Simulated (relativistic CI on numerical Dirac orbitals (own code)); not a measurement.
**Level scheme of Es LXXVI**

These numbers are calculated, not measured: Dirac-Coulomb-Breit CI, KLI orbitals optimised for each configuration, model QED (radiative potential, 1s self-energy scaled to tabulated hydrogen-like ionisation energies), unscaled Slater integrals (own radial code, finite nucleus).

CI space (outside the closed core [Ne]): 3s2 3p6 3d6, 3s2 3p5 3d7, 3s2 3p4 3d8, 3s 3p6 3d7, 3p6 3d8, 3s 3p5 3d8, 3s2 3p6 3d5 4s, 3s2 3p6 3d5 4p, 3s2 3p4 3d7 4s, 3s2 3p6 3d5 4d, 3s2 3p5 3d6 4s, 3s2 3p6 3d5 4f, 3s2 3p6 3d4 4s2, 3s 3p6 3d6 4s, 3s2 3p6 3d5 5s, 3s2 3p5 3d5 4s2. Levels of other configurations are missing.

The lowest level is 3s2 3p6 3d6 3F_4, with 43 % of that term; Hund's rules for 3s2 3p6 3d6 give 5D with J = 4, of which the calculation keeps J, while another term leads.

| No. | Configuration | Term | J | E (10³ cm⁻¹) | % | jj configuration (%) |
| --- | --- | --- | --- | --- | --- | --- |
| 1 | 3s2 3p6 3d6 | 3F | 4 | 0.0 | 43 | 3d5/2^2 (100) |
| 2 | 3s2 3p6 3d6 | 3P | 2 | 104.4 | 35 | 3d5/2^2 (99) |
| 3 | 3s2 3p6 3d6 | 3P | 0 | 352.1 | 59 | 3d5/2^2 (99) |
| 4 | 3s2 3p6 3d6 | 5D | 4 | 2162.4 | 47 | 3d3/2^3 3d5/2^3 (100) |
| 5 | 3s2 3p6 3d6 | 5D | 3 | 2166.2 | 52 | 3d3/2^3 3d5/2^3 (100) |
| 6 | 3s2 3p6 3d6 | 5D | 1 | 2229.9 | 39 | 3d3/2^3 3d5/2^3 (100) |
| 7 | 3s2 3p6 3d6 | 3H | 6 | 2237.3 | 62 | 3d3/2^3 3d5/2^3 (100) |
| 8 | 3s2 3p6 3d6 | 3G | 5 | 2246.1 | 63 | 3d3/2^3 3d5/2^3 (100) |
| 9 | 3s2 3p6 3d6 | 3F | 2 | 2345.5 | 46 | 3d3/2^3 3d5/2^3 (99) |
| 10 | 3s2 3p6 3d6 | 3D | 3 | 2361.9 | 35 | 3d3/2^3 3d5/2^3 (100) |
| 11 | 3s2 3p6 3d6 | 3P | 0 | 2461.4 | 52 | 3d3/2^3 3d5/2^3 (98) |
| 12 | 3s2 3p6 3d6 | 1G | 4 | 2532.2 | 50 | 3d3/2^3 3d5/2^3 (99) |
| 13 | 3s2 3p6 3d6 | 3F | 3 | 2557.3 | 59 | 3d3/2^3 3d5/2^3 (100) |
| 14 | 3s2 3p6 3d6 | 3P | 1 | 2558.0 | 76 | 3d3/2^3 3d5/2^3 (100) |
| 15 | 3s2 3p6 3d6 | 1D | 2 | 2563.4 | 31 | 3d3/2^3 3d5/2^3 (99) |
| 16 | 3s2 3p6 3d6 | 5D | 2 | 4385.9 | 66 | 3d3/2^2 3d5/2^4 (100) |
| 17 | 3s2 3p6 3d6 | 5D | 0 | 4415.4 | 67 | 3d3/2^2 3d5/2^4 (100) |
| 18 | 3s2 3p6 3d6 | 3H | 4 | 4436.2 | 42 | 3d3/2^2 3d5/2^4 (100) |
| 19 | 3s2 3p6 3d6 | 5D | 3 | 4476.1 | 39 | 3d3/2^2 3d5/2^4 (99) |
| 20 | 3s2 3p6 3d6 | 3H | 5 | 4481.5 | 63 | 3d3/2^2 3d5/2^4 (100) |
| 21 | 3s2 3p6 3d6 | 1I | 6 | 4506.2 | 62 | 3d3/2^2 3d5/2^4 (100) |
| 22 | 3s2 3p6 3d6 | 3F | 3 | 4578.7 | 42 | 3d3/2^2 3d5/2^4 (100) |
| 23 | 3s2 3p6 3d6 | 3D | 1 | 4594.7 | 51 | 3d3/2^2 3d5/2^4 (99) |
| 24 | 3s2 3p6 3d6 | 1G | 4 | 4604.9 | 47 | 3d3/2^2 3d5/2^4 (100) |
| 25 | 3s2 3p6 3d6 | 3F | 2 | 4634.0 | 35 | 3d3/2^2 3d5/2^4 (99) |
| 26 | 3s2 3p6 3d6 | 3F | 2 | 4782.4 | 63 | 3d3/2^2 3d5/2^4 (100) |
| 27 | 3s2 3p6 3d6 | 3F | 4 | 4840.2 | 63 | 3d3/2^2 3d5/2^4 (100) |
| 28 | 3s2 3p6 3d6 | 1D | 2 | 5039.5 | 70 | 3d3/2^2 3d5/2^4 (99) |
| 29 | 3s2 3p6 3d6 | 1S | 0 | 5266.8 | 76 | 3d3/2^2 3d5/2^4 (99) |
| 30 | 3p5 3d7(4F) | 5G° | 6 | 6031.4 | 55 | 3p3/2^3 3d5/2^3 (99) |
| 31 | 3p5 3d7(2G) | 3G° | 5 | 6154.2 | 46 | 3p3/2^3 3d5/2^3 (100) |
| 32 | 3p5 3d7(2D) | 3P° | 0 | 6172.4 | 60 | 3p3/2^3 3d5/2^3 (100) |
| 33 | 3p5 3d7(2P) | 3D° | 3 | 6184.8 | 50 | 3p3/2^3 3d5/2^3 (99) |
| 34 | 3p5 3d7(2P) | 3P° | 2 | 6355.0 | 34 | 3p3/2^3 3d5/2^3 (99) |
| 35 | 3p5 3d7(2D) | 3F° | 4 | 6361.0 | 56 | 3p3/2^3 3d5/2^3 (99) |
| 36 | 3p5 3d7(2D) | 3P° | 2 | 6502.9 | 34 | 3p3/2^3 3d5/2^3 (99) |
| 37 | 3p5 3d7(4F) | 3F° | 4 | 6568.4 | 43 | 3p3/2^3 3d5/2^3 (99) |
| 38 | 3p5 3d7(2D) | 3D° | 3 | 6588.3 | 50 | 3p3/2^3 3d5/2^3 (99) |
| 39 | 3s2 3p6 3d6 | 3P | 1 | 6680.4 | 55 | 3d3/2 3d5/2^5 (100) |
| 40 | 3p5 3d7(2D) | 3D° | 3 | 6722.4 | 40 | 3p3/2^3 3d5/2^3 (99) |
| 41 | 3p5 3d7(2P) | 1P° | 1 | 6738.7 | 30 | 3p3/2^3 3d5/2^3 (99) |
| 42 | 3s2 3p6 3d6 | 1G | 4 | 6804.4 | 32 | 3d3/2 3d5/2^5 (100) |
| 43 | 3s2 3p6 3d6 | 1D | 2 | 6883.4 | 25 | 3d3/2 3d5/2^5 (99) |
| 44 | 3p5 3d7(2D) | 3P° | 1 | 6893.1 | 33 | 3p3/2^3 3d5/2^3 (98) |
| 45 | 3s2 3p6 3d6 | 3F | 3 | 6912.7 | 35 | 3d3/2 3d5/2^5 (100) |
| 46 | 3p5 3d7(4F) | 5G° | 5 | 8273.0 | 58 | 3p3/2^3 3d3/2^3 3d5/2^4 (99) |
| 47 | 3p5 3d7(2G) | 3H° | 6 | 8316.6 | 36 | 3p3/2^3 3d3/2^3 3d5/2^4 (99) |
| 48 | 3p5 3d7(4F) | 5F° | 4 | 8383.2 | 30 | 3p3/2^3 3d3/2^3 3d5/2^4 (100) |
| 49 | 3p5 3d7(4P) | 5D° | 3 | 8438.7 | 21 | 3p3/2^3 3d3/2^3 3d5/2^4 (100) |
| 50 | 3p5 3d7(4F) | 3D° | 2 | 8440.3 | 38 | 3p3/2^3 3d3/2^3 3d5/2^4 (100) |
| 51 | 3p5 3d7(4P) | 5D° | 4 | 8476.4 | 45 | 3p3/2^3 3d3/2^3 3d5/2^4 (99) |
| 52 | 3p5 3d7(2H) | 3I° | 7 | 8476.8 | 100 | 3p3/2^3 3d3/2^3 3d5/2^4 (100) |
| 53 | 3p5 3d7(4P) | 3P° | 1 | 8484.3 | 56 | 3p3/2^3 3d3/2^3 3d5/2^4 (100) |
| 54 | 3p5 3d7(4P) | 5S° | 2 | 8546.5 | 25 | 3p3/2^3 3d3/2^3 3d5/2^4 (100) |
| 55 | 3p5 3d7(2F) | 3F° | 4 | 8567.7 | 32 | 3p3/2^3 3d3/2^3 3d5/2^4 (99) |
| 56 | 3p5 3d7(2H) | 3H° | 5 | 8579.3 | 41 | 3p3/2^3 3d3/2^3 3d5/2^4 (100) |
| 57 | 3p5 3d7(4P) | 3D° | 3 | 8610.9 | 25 | 3p3/2^3 3d3/2^3 3d5/2^4 (99) |
| 58 | 3p5 3d7(2D) | 3D° | 3 | 8622.4 | 38 | 3p3/2^3 3d3/2^3 3d5/2^4 (99) |
| 59 | 3p5 3d7(2F) | 3G° | 5 | 8631.6 | 53 | 3p3/2^3 3d3/2^3 3d5/2^4 (100) |
| 60 | 3p5 3d7(2F) | 1G° | 4 | 8643.9 | 43 | 3p3/2^3 3d3/2^3 3d5/2^4 (99) |
| 61 | 3p5 3d7(2H) | 3H° | 6 | 8654.0 | 62 | 3p3/2^3 3d3/2^3 3d5/2^4 (100) |
| 62 | 3p5 3d7(2G) | 3F° | 2 | 8723.2 | 41 | 3p3/2^3 3d3/2^3 3d5/2^4 (99) |
| 63 | 3p5 3d7(4P) | 3D° | 1 | 8744.3 | 52 | 3p3/2^3 3d3/2^3 3d5/2^4 (99) |
| 64 | 3p5 3d7(2D) | 3D° | 2 | 8840.8 | 45 | 3p3/2^3 3d3/2^3 3d5/2^4 (99) |
| 65 | 3p5 3d7(2D) | 3P° | 0 | 8868.2 | 59 | 3p3/2^3 3d3/2^3 3d5/2^4 (99) |
| 66 | 3p5 3d7(2H) | 3G° | 3 | 8879.0 | 28 | 3p3/2^3 3d3/2^3 3d5/2^4 (99) |
| 67 | 3p5 3d7(4F) | 5D° | 2 | 8897.7 | 21 | 3p3/2^3 3d3/2^3 3d5/2^4 (99) |
| 68 | 3p5 3d7(4F) | 3F° | 3 | 8909.5 | 40 | 3p3/2^3 3d3/2^3 3d5/2^4 (99) |
| 69 | 3p5 3d7(2H) | 3G° | 5 | 8939.9 | 42 | 3p3/2^3 3d3/2^3 3d5/2^4 (99) |
| 70 | 3p5 3d7(2F) | 3F° | 4 | 8950.8 | 48 | 3p3/2^3 3d3/2^3 3d5/2^4 (100) |

Energies count from the lowest computed level; ° marks odd parity. Percentages are summed over parent terms; the parents shown are those of the largest component, closed shells are left out there. Filled j subshells are mostly left out of the jj labels.

The mean weight of the leading LS term, summed over parents, in these 70 levels is 47 %, and that of the leading jj configuration (from the same eigenvectors) 99 %, so jj coupling describes them better and the LS labels are nominal.

At this charge energies of transitions that change n are usually good to better than 1 %, and those within a shell (Δn = 0) to a few per cent.

LS names give the leading component of a level, which can be under half, so a name can repeat, a term be missing and a line seem to break the LS rules.

Cost: the run behind this took 1.1 s (wall time) on one thread (processor not recorded).
